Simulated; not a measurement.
Reaction (cleavage of the Si–Si bond): `C[Si](N)([SiH3])Cl` + NH₃ → `C[Si](N)(N)Cl` + SiH₄

Calculated with an electronic-structure code (gas phase, PBE0-D4/def2-TZVP geometries, no zero-point term in ΔE). CCSD(T)/CBS is the MP2 limit (def2-TZVPP, def2-QZVPP) plus CCSD(T) − MP2 in def2-TZVPP, frozen cores. This one scheme is used for every species. DFT in def2-TZVPP. B3LYP here is the variant with VWN-RPA as its local correlation; programs differ in this. One conformer a species, not always the lowest.

```
             level  ΔE (kcal/mol)
          B3LYP-D4          -16.9
           ωB97M-V          -18.7
            r2SCAN          -16.8
RPA@PBE/def2-TZVPP          -17.4
      MP2/def2-SVP          -18.4
    MP2/def2-TZVPP          -19.0
SCS-MP2/def2-TZVPP          -19.5
    CCSD/CBS(def2)          -18.0
```

(1) What does CCSD(T)/CBS give? (An estimate is asked.)

Largest T1 diagnostic among the species: 0.011.

## Answers

(1) The program gave: -17.3 kcal/mol. The listed levels differ from it by 0.4, -1.4, 0.5, -0.1, -1.1, -1.7, -2.2, -0.7 kcal/mol.

Leaving LDA and LC-ωPBE aside and taking each functional with its dispersion term where it has one, the values, not all of them listed here, spread over 6.4 kcal/mol, from CAM-B3LYP-D4 to PBE-D4. LDA lies −2.3 kcal/mol from PBE without D4. In def2-TZVPP, CCSD(T) changes the Hartree–Fock value by +4.6 kcal/mol (the triples alone add +0.7 kcal/mol) and MP2 changes it by +3.2 kcal/mol. The D4 term adds +0.8 kcal/mol with B3LYP and +0.5 kcal/mol with PBE0; it sums over pairs of atoms, weighted by their polarisabilities, and B3LYP, whose exchange is more repulsive, gets the larger term.

CCSD(T)/CBS has its own doubt, a few kJ/mol and more with outer-core shells, so smaller differences from it don't rank the levels.

Wall-clock times of runs on species here (4 to 13 atoms): PBE-D4/def2-TZVPP single point (4 runs), 0.6 to 2.9 s each on 2 to 4 threads; LC-wPBE/def2-TZVPP single point (3 runs), 0.75 to 3 s each on 2 to 4 threads; CCSD(T)/def2-QZVPP single point (2 runs), 10 to 12 s each on 2 threads; CCSD(T)/def2-TZVPP single point (4 runs), 1 s to 3.6 min each on 2 to 4 threads. They ran on various AMD EPYC, Arm Neoverse and Intel Xeon processors (where recorded). Some hosts were shared, so the times are rough. The program was a development build.
